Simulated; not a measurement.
Reactions of `C[O][Al]([F])[SH]`.

Calculated with an electronic-structure code (gas phase, PBE0-D4/def2-TZVP geometries, no zero-point term in ΔE). CCSD(T)/CBS adds triple-zeta CCSD(T) − MP2 to the extrapolated MP2 energy (def2 sets, frozen cores). This one scheme is used for every species. Elements past krypton have def2 core potentials. For Ga, Sn outer-core shells are correlated without core-valence functions, which leaves a few kJ/mol of doubt a bond. Scalar relativity is left out up to krypton. Each species was taken in one conformer, which may not be the lowest.

Q: Order these by ΔE at CCSD(T)/CBS, lowest first. (An estimate is asked.)
A. `C[O][Al]([F])[SH]` + `C[N](C)[Ga]([OH])[F]` → `C[O][Al]([OH])[F]` + `C[N](C)[Ga]([F])[SH]`
B. `C[O][Al]([F])[SH]` + HCl → `C[O][Al]([F])[Cl]` + H₂S
C. `C[O][Al]([F])[SH]` + `[OH][Sn]([OH])([F])[Cl]` → `C[O][Sn]([OH])([F])[Cl]` + `[OH][Al]([F])[SH]`

A: A (-0.58 eV), B (-0.48 eV), C (-0.03 eV).

Largest T1 diagnostic: 0.014, for `[OH][Sn]([OH])([F])[Cl]`.

Wall times of runs on species here: PBE0-D4/def2-TZVP vibrational analysis (6 runs), 1.5 s to 4 min each. They ran on 2 to 4 threads of Arm Neoverse V2 (where recorded). Some shared hosts; development build.
